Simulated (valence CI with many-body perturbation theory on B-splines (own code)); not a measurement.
## From CI to CI+MBPT in At45+

Computed by relativistic CI+MBPT: four valence electrons over a frozen Dirac-Fock core [Kr], a basis of 9 s, 9 p, 10 d, 8 f, 5 g, 3 h, 1 i functions for each j, with the one-electron correlation potential Σ1, the two-electron term Σ2, the three-electron term Σ3, Breit, model QED; selected CI, second order for the rest (own B-spline code, finite nucleus).

The last digits are not significant, and no measured levels were compared; by estimate large intervals hold to a few tenths of a per cent, small ones and those within an open d or f shell to about a per cent. The list stops below the first excitations out of the core. Only levels of the ground parity were solved; by the run's estimate the other parity begins above the list, which can be wrong where configurations are misplaced.

Each rung adds one term. CI alone is the Dirac-Coulomb CI over the frozen core; QED comes last and gives the full result, which names the levels. Energies are above (4d3/2^4) J=0 on the same rung, in eV.

Levels are named by their leading jj configuration (3d3/2^4 stands for four electrons in 3d with j = 3/2), which in mixed levels can hold well under half, so a name can repeat and another be missing. Letters in brackets count levels of one name in rising energy.

```tsv
Level	CI alone	Σ1	Σ2	Σ3	Breit	QED	Full
(4d3/2^3 4d5/2) J=1	34.22	+0.136	+0.083	+0.088	-0.709	+0.097	33.92
(4d3/2^3 4d5/2) J=4	41.01	+0.140	-0.304	-0.035	-0.937	+0.097	39.97
(4d3/2^3 4d5/2) J=2	41.92	+0.142	-0.198	+0.012	-0.822	+0.100	41.16
(4d3/2^3 4d5/2) J=3	43.62	+0.142	-0.337	-0.042	-0.836	+0.099	42.65
(4d3/2^2 4d5/2^2) J=0 [a]	72.73	+0.271	+0.235	-0.003	-1.372	+0.193	72.06
(4d3/2^2 4d5/2^2) J=2 [a]	72.98	+0.268	+0.047	+0.077	-1.411	+0.191	72.15
(4d3/2^2 4d5/2^2) J=4 [a]	74.94	+0.275	-0.109	+0.052	-1.602	+0.194	73.75
(4d3/2^2 4d5/2^2) J=3 [a]	75.50	+0.275	-0.133	+0.014	-1.511	+0.194	74.33
(4d3/2^2 4d5/2^2) J=5	78.15	+0.277	-0.387	-0.014	-1.712	+0.193	76.51
(4d3/2^2 4d5/2^2) J=6	80.18	+0.279	-0.544	-0.009	-1.864	+0.193	78.24
(4d3/2^2 4d5/2^2) J=1	79.65	+0.276	-0.128	-0.016	-1.466	+0.195	78.51
(4d3/2^2 4d5/2^2) J=3 [b]	81.52	+0.274	-0.356	-0.059	-1.561	+0.192	80.01
(4d3/2^2 4d5/2^2) J=4 [b]	82.33	+0.278	-0.389	-0.147	-1.677	+0.194	80.59
(4d3/2^2 4d5/2^2) J=2 [b]	82.62	+0.276	-0.288	-0.048	-1.558	+0.194	81.20
(4d3/2^2 4d5/2^2) J=2 [c]	88.18	+0.274	+0.012	-0.112	-1.455	+0.194	87.09
(4d3/2^2 4d5/2^2) J=4 [c]	91.07	+0.278	-0.509	-0.127	-1.574	+0.195	89.33
(4d3/2^2 4d5/2^2) J=2 [d]	96.77	+0.281	-0.411	-0.231	-1.468	+0.197	95.13
(4d3/2^2 4d5/2^2) J=0 [b]	104.09	+0.286	-0.139	-0.256	-1.394	+0.202	102.78
(4d3/2 4d5/2^3) J=4 [a]	113.49	+0.407	+0.086	-0.023	-2.246	+0.289	112.00
(4d3/2 4d5/2^3) J=3 [a]	113.82	+0.406	+0.151	-0.037	-2.164	+0.289	112.47
(4d3/2 4d5/2^3) J=1 [a]	116.05	+0.405	+0.246	-0.092	-2.087	+0.289	114.81
(4d3/2 4d5/2^3) J=5	117.68	+0.412	-0.182	-0.059	-2.409	+0.291	115.73
(4d3/2 4d5/2^3) J=6	118.44	+0.413	-0.326	-0.037	-2.522	+0.290	116.25
(4d3/2 4d5/2^3) J=2 [a]	120.78	+0.408	+0.056	-0.061	-2.196	+0.290	119.28
(4d3/2 4d5/2^3) J=3 [b]	122.12	+0.409	-0.120	-0.171	-2.259	+0.290	120.27
(4d3/2 4d5/2^3) J=0	125.69	+0.405	-0.228	-0.443	-2.160	+0.287	123.55
(4d3/2 4d5/2^3) J=1 [b]	128.48	+0.409	-0.093	-0.189	-2.061	+0.290	126.84
(4d3/2 4d5/2^3) J=3 [c]	128.89	+0.411	-0.183	-0.203	-2.193	+0.291	127.01
(4d3/2 4d5/2^3) J=4 [b]	129.53	+0.410	-0.171	-0.214	-2.274	+0.290	127.57
(4d3/2 4d5/2^3) J=2 [b]	131.01	+0.408	-0.259	-0.292	-2.153	+0.288	129.00
(4d5/2^4) J=4	156.70	+0.542	+0.400	-0.156	-2.929	+0.387	154.95
```

The middle columns are the shifts that each term adds.

How does the ionisation energy move along the ladder, and which term matters most?

CI alone 2371.0, + Σ1 2373.9, + Σ2 2376.5, + Σ3 2376.5, + Breit 2374.6, + QED 2374.8 eV. The largest step is Σ1, 2.9 eV. NIST lists 2373 ± 4 eV (theoretical).

The calculation behind this took 1.9 min of wall time on one thread of Arm Neoverse V2. The host was shared, so the time is rough.
